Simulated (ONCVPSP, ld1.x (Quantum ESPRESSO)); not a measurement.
# Hardness and transferability of assorted potentials

Generated with ld1.x 7.5 (TM, RRKJ, ultrasoft, PAW), atompaw 4.2 or ONCVPSP 4.0.1. The cutoff is in Ry: for ld1.x and atompaw files where the sum of valence levels is converged to 10 mRy in a Bessel basis, for ONCV files where the hardest occupied wave has 1 mHa per electron of residual kinetic energy. The error is the largest all-electron minus pseudo excitation energy over each file’s own four to seven test configurations (ionisations up to +4, promotions, holes and added fractions of an electron), all of which were solved. The labels leave out finer settings (local radius, basis sizes, second energies), which also bear on the numbers. Spin-polarised tests are not counted. The rows are a selection from randomly drawn settings: files with unsolved tests, undetermined cutoffs or missed reference levels are left out.

A true bound ghost makes a file unfit for plane-wave use even where its test errors are small: the radial tests pick states by their node count and pass the ghost by.

| element | potential | cutoff (Ry) | largest error (meV) | bound ghosts |
| --- | --- | --- | --- | --- |
| Li | PAW, PBE, non-relativistic, rc 3.15/4.50 (sp), local smoothed, core correction yes, reference 2s1 2p0 | 6 | -1.7 | none |
| Cr | ONCV, Wu-Cohen, scalar-relativistic, rc 0.90/2.00/2.00 (spd), local smoothed, core correction yes, reference 3s2 3p6 3d5 4p1, qcut 7.8/8.5/8.8, projectors 2/2/1 | 343 | +2.2 | none |
| Cu | ONCV, PBE, scalar-relativistic, rc 1.15/1.15/1.45 (spd), local smoothed, core correction no, reference 3s2 3p6 3d8, qcut 12.9/12.1/10.5, projectors 2/2/2 | 119 | +221 | none |
| Rh | ONCV, PBE, scalar-relativistic, rc 1.75/1.75/2.05 (spd), local smoothed, core correction yes, reference 4s2 4p6 4d8 5s1, qcut 6.3/9.9/7.7, projectors 2/2/2 | 42 | -473 | none |
| I | ONCV, LDA (Perdew-Wang 92), scalar-relativistic, rc 1.35/1.20/1.00/1.05 (spdf), local smoothed, core correction no, reference 4s2 4p6 4d10 5s2 5p4, qcut 7.9/12.7/10.7/12.3, projectors 2/2/1/1 | 112 | -11 | none |
| La | ONCV, LDA (Perdew-Zunger), scalar-relativistic, rc 2.35/2.35/3.85/3.95 (spdf), local smoothed, core correction no, reference 5s2 5p6 5d1 6s1 6p1, qcut 5.5/7/4.9/3.1, projectors 3/2/2/3 | 27 | -2.9 | none |
| Cm | ONCV, BLYP, scalar-relativistic, rc 2.20/2.10/2.90/1.05 (spdf), local smoothed, core correction no, reference 5f7 6s2 6p6 6d1.5 7s1.5, qcut 4.6/7.8/3.5/12, projectors 2/2/2/2 | 138 | -9.4 | s, p |

Q: Fill in the row for W: ONCV, PBE, scalar-relativistic, rc 1.85/1.25/2.70 (spd), local smoothed, core correction no, reference 5s2 5p6 5d4 6s2, qcut 8.1/6.5/6.7, projectors 2/2/3.

A: cutoff 188 Ry, largest error -1.9 meV, bound ghosts: none.

Timing: 8 timed runs behind this took 3.1 to 11 s of wall time each (median 3.9 s), on one thread (processor not recorded).
